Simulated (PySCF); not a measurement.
BH2F, SMILES BF.

The structure is a stationary point at PBE0-D3(BJ)/def2-TZVPD.

Calculation: M06-2X/def2-TZVPD run with PySCF.

Symmetry labels are those of the subgroup C2v that the program uses (full group C2v).

Q: List the valence orbital energies around the gap with their symmetry. (Estimate from the structure and the level; the computed values follow.)

A: 
| orbital | symmetry | energy (eV) |
|---|---|---|
| HOMO−5 | A1 | -37.21 |
| HOMO−4 | A1 | -18.06 |
| HOMO−3 | B2 | -15.81 |
| HOMO−2 | B1 | -15.23 |
| HOMO−1 | A1 | -14.28 |
| HOMO | B2 | -10.82 |
| LUMO | B1 | -0.28 |
| LUMO+1 | A1 | 0.33 |
| LUMO+2 | A1 | 1.37 |
| LUMO+3 | B2 | 2.13 |
